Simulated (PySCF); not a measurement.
NICS in isomers of C7H13N2P.

Definitions: NICS(0) = −σiso at the ring centroid; NICS(1) = −σiso and NICS(1)zz = −σzz at ±1 Å along the ring normal z. Level: GIAO PBE0/pcSseg-1 (PySCF, non-relativistic, gas phase) on the GFN2-xTB geometries, one conformer each. Atom numbers follow the mapped SMILES.

Question: Order these rings by mean NICS(1)zz, lowest (most negative) first (ppm).
A. ring N3–C4–P5–C6–C10 in `[CH3:1][CH2:2][n:3]1[cH:4][p:5][c:6]([N:7]([CH3:8])[CH3:9])[cH:10]1`
B. ring C2–N3–N4–C5–P10 in `[CH3:1][c:2]1[n:3][nH:4][c:5]([C:6]([CH3:7])([CH3:8])[CH3:9])[p:10]1`
C. ring C2–P3–C4–N5–N6 in `[CH3:1][c:2]1[p:3][cH:4][n:5][n:6]1[CH2:7][CH:8]([CH3:9])[CH3:10]`
D. ring N6–C7–P8–C9–N10 in `[CH3:1][C:2]([CH3:3])([CH3:4])[CH2:5][n:6]1[cH:7][p:8][cH:9][n:10]1`

Answer: D (-31.5), C (-28.5), B (-26.3), A (-24.4).

```json
{"SMILES": "CC(C)(C)Cn1cpcn1", "ring": "5-membered ring with 2 N and P; formal bonds all aromatic", "NICS(0)": "-13.3", "NICS(1)": "-12.8", "NICS(1)zz": "-31.5", "HOMA": "0.88", "rms pucker (Å)": "0.00", "ring atoms with four or more neighbours": "0"}
{"SMILES": "Cc1pcnn1CC(C)C", "ring": "5-membered ring with 2 N and P; formal bonds all aromatic", "NICS(0)": "-12.0", "NICS(1)": "-12.0", "NICS(1)zz": "-28.5", "HOMA": "0.86", "rms pucker (Å)": "0.00", "ring atoms with four or more neighbours": "0"}
{"SMILES": "Cc1n[nH]c(C(C)(C)C)p1", "ring": "5-membered ring with 2 N and P; formal bonds all aromatic", "NICS(0)": "-11.4", "NICS(1)": "-11.5", "NICS(1)zz": "-26.3", "HOMA": "0.80", "rms pucker (Å)": "0.00", "ring atoms with four or more neighbours": "0"}
{"SMILES": "CCn1cpc(N(C)C)c1", "ring": "5-membered ring with N and P; formal bonds all aromatic", "NICS(0)": "-12.6", "NICS(1)": "-10.3", "NICS(1)zz": "-24.4", "HOMA": "0.79", "rms pucker (Å)": "0.00", "ring atoms with four or more neighbours": "0"}
```

NICS(0) gives another order. The isotropic NICS(1) gives the same order. Over the 4 rings with a HOMA value its correlation coefficient with NICS(1)zz is -0.96. HOMA uses Krygowski's 1993 parameters. NICS(1) and NICS(1)zz are means over the two faces.

Cost: 4 timed runs behind this (PBE0/pcSseg-1 NMR shielding; inputs of 23 atoms) needed 59 s to 1.7 min of wall time each, on one thread of various Arm Neoverse processors (where recorded). Some hosts were shared with other jobs, which can slow a run.
